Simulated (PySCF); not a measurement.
Heteroatom series: thiophene-heterole dimer. Isolated molecules, 0 K electronic values unless said otherwise. One relaxed conformer stands for each flexible species; it need not be the lowest. Strings in code marks are SMILES.

Calculation: ωB97X-D3(BJ)/def2-TZVP // PBE0-D3(BJ)/def2-SVP (PySCF). All candidates: neutral, multiplicity 1. Excitations are Tamm–Dancoff values on a coarser integration grid. The basis has no diffuse functions, so Rydberg states are missing or too high.

| Quantity | Value |
|---|---|
| brightest of the four lowest singlets (TDA) | 3.68 eV |
| HOMO–LUMO gap | 7.78 eV |
| S1 excitation (TDA) | 3.68 eV |

Which member has these values?
A. `c1csc(-c2ccc[se]2)c1` (S–C–C–Se torsion 180°)
B. `F[Si]1(F)C=CC=C1c1cccs1` (Si–C–C–S torsion 180°)
C. `B1C=CC=C1c1cccs1` (C–C–C–S torsion 0°)
D. `c1csc(-c2cccs2)c1` (S–C–C–S torsion 180°)

B, `F[Si]1(F)C=CC=C1c1cccs1` (Si–C–C–S torsion 180°). The others give `c1csc(-c2cccs2)c1` (S–C–C–S torsion 180°): 4.44 eV, 8.49 eV, 4.44 eV; `B1C=CC=C1c1cccs1` (C–C–C–S torsion 0°): 4.82 eV, 6.90 eV, 2.23 eV; `c1csc(-c2ccc[se]2)c1` (S–C–C–Se torsion 180°): 4.31 eV, 8.36 eV, 4.31 eV
